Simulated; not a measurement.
`N=COCF` + `BO` → `BOC=N` + `OCF`  (substitution at a C–O bond)

Isolated molecules relaxed with PBE0-D4/def2-TZVP; ΔE leaves out vibrations. CCSD(T)/CBS adds triple-zeta CCSD(T) − MP2 to the extrapolated MP2 energy (def2 sets, frozen cores). This one scheme is used for every species. Functionals use def2-TZVPP. HSE06 is defined as in plane-wave codes. One conformer a species, not always the lowest.

`N=COCF`:

```xyz
9

N     0.277   -0.067   -1.746
C    -0.755   -0.039   -1.029
O    -0.884    0.012    0.313
C     0.292    0.040    1.067
F    -0.090    0.091    2.361
H     1.151   -0.048   -1.226
H    -1.745   -0.055   -1.480
H     0.878    0.937    0.835
H     0.876   -0.873    0.906
```

`BO`:

```xyz
5

B    -0.345   -0.063    0.233
O     0.357    0.301   -0.858
H    -1.534    0.049    0.172
H     0.216   -0.479    1.211
H     1.306    0.192   -0.758
```

`BOC=N`:

Cartesian coordinates in Å:
```
B -0.699 -1.236 -0.465
O -0.054 -0.680 0.598
C 0.383 0.604 0.611
N 0.898 1.137 -0.398
H -1.075 -0.550 -1.365
H -0.889 -2.412 -0.392
H 0.256 1.046 1.602
H 1.180 2.091 -0.191
```

`OCF`:

Z-matrix (Å, degrees):
```
C
F 1 1.381
O 1 1.370 2 111.1
H 1 1.091 2 107.8 3 -117.4
H 1 1.096 2 106.3 3 123.2
H 3 0.962 1 109.3 2 70.7
```

Task: Is it downhill or uphill in electronic energy at CCSD(T)/CBS, and by how much? (Estimate.)

Result: the program gave: Nearly level: ΔE = 0.00 eV.

Task: What do these levels give: revPBE-D4, HSE06-D4, PBE0, BHLYP, CAM-B3LYP, CCSD/def2-SVP? (Best estimate.)

Result: Computed: revPBE-D4 0.04, HSE06-D4 0.02, PBE0 0.02, BHLYP -0.02, CAM-B3LYP -0.01, CCSD/def2-SVP 0.01 eV.

Largest T1 diagnostic among the species: 0.015.

Leaving LDA and LC-ωPBE aside and taking each functional with its dispersion term where it has one, the values, not all of them listed here, spread over 0.06 eV, from BHLYP-D4 to B97M-V. In def2-TZVPP, CCSD(T) changes the Hartree–Fock value by +0.07 eV (the triples alone add +0.02 eV) and MP2 changes it by +0.08 eV.

Wall times of runs on species here (5 to 9 atoms): HSE06-D4/def2-TZVPP single point (2 runs), 0.86 to 1 s each; CCSD(T)/def2-SVP single point (4 runs), 0.3 to 6 s each; PBE0-D4/def2-TZVPP single point (4 runs), 0.65 to 3.3 s each; LC-wPBE/def2-TZVPP single point (2 runs), 2.1 to 2.9 s each; PBE0-D4/def2-TZVP relaxation (4 runs), 3.9 to 32 s each; PBE0-D4/def2-TZVP vibrational analysis (4 runs), 13 s to 2.2 min each. They ran on 2 threads of Arm Neoverse V1 (where recorded). Some hosts were shared with other jobs. The program was a development build.
